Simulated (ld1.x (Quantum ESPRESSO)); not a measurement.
## PBE PAW dataset for curium (Cm), scalar-relativistic all-electron reference.

curium (Cm), PAW, made with ld1.x (Quantum ESPRESSO) 7.5 (PBE, scalar-relativistic). Core [Xe] 4f14 5d10, reference 5f6.5 6s2 6p6 6d1.5 7s2 7p0. Waves: 6s (bound): rcut 2.15, rcutus 2.55 bohr; 7s (bound): rcut 2.15, rcutus 2.55 bohr; 6p (bound): rcut 3.10, rcutus 3.55 bohr; 7p (bound, empty): rcut 3.10, rcutus 3.55 bohr; 6d (bound): rcut 1.90, rcutus 2.30 bohr; 6d channel at 0.3 Ry: rcut 1.90, rcutus 2.30 bohr; 5f (bound): rcut 1.50, rcutus 1.60 bohr; 5f channel at 0.3 Ry: rcut 1.50, rcutus 1.60 bohr. Local part: all-electron potential smoothed inside 3.45 bohr (lloc = -2). Core correction: a·sin(br)/r model core, default radius (ld1.x builds one for every PAW set, though the input has nlcc=.false.). Augmentation charge: PSQ, inside the norm-conserving radii.

All-electron outer shells of the reference configuration (PBE, scalar-relativistic, ld1.x):

```csv
shell,level (eV),outermost node (bohr),outermost maximum (bohr)
5p,-250.06,0.38,0.65
5d,-123.48,0.40,0.73
6s,-57.69,0.71,1.23
6p,-27.17,0.82,1.47
5f,-8.68,0.40,0.91
7s,-4.75,1.59,3.19
6d,-2.45,0.98,2.19
7p,-1.16,2.03,4.70
```

Calculated quality:

* Cutoffs needed: 70 Ry and 110 Ry (the cutoffs (Ry, on a coarse ladder) from which the occupation-weighted sum of valence levels, in a spherical-Bessel basis at the reference potential, stays within 10 and 1 mRy of its value at 400 Ry)
* Ghost test: no extra level below or beside the all-electron valence levels (s, p, d, f tested) (spherical-Bessel basis up to 400 Ry, 20 bohr box)
* Configuration tests: test run stopped at test 1 of 7 (negative rho)
* Lowest eigenvalue of the overlap operator: 0.12 (s channel)
* Density cutoff estimated by the generator: 263 Ry

Generation and tests took about 4.4 s on one core of a shared server CPU.
